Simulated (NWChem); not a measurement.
CH$_{7}$AlS; SMILES of its parts S.[CH3][AlH2]

```xyz
10

Al    -0.7809    -0.8065    -0.0007
H     -1.5983    -0.6507     1.3801
H     -1.5828    -0.6401    -1.3894
C      0.9281    -1.8133     0.0055
H      1.5493    -1.6184    -0.8950
H      0.7266    -2.9073     0.0145
H      1.5505    -1.6047     0.9022
S      0.1199     1.6261     0.0124
H      1.0518     1.4758     0.9975
H      1.0584     1.4834    -0.9675
```
Atoms are numbered in this order, from 1.

All runs: NWChem. Coordinates come from a PBE-D3(BJ)/def2-SVP optimisation. B3LYP is NWChem's, with the RPA form of VWN correlation. Atomic charges in e: unrestrained fits to the electrostatic potential beside Mulliken populations; buried atoms are poorly determined by the fit.

Predict the results for B3LYP/def2-SVP. Quantities: ESP Al1; Mulliken Al1; ESP C4; Mulliken C4; ESP S8; Mulliken S8; relative RMS misfit of the potential (%).


```json
{
 "ESP Al1": "0.64",
 "Mulliken Al1": "0.46",
 "ESP C4": "-0.41",
 "Mulliken C4": "-0.34",
 "ESP S8": "-0.15",
 "Mulliken S8": "-0.02",
 "relative RMS misfit of the potential (%)": "27"
}
```
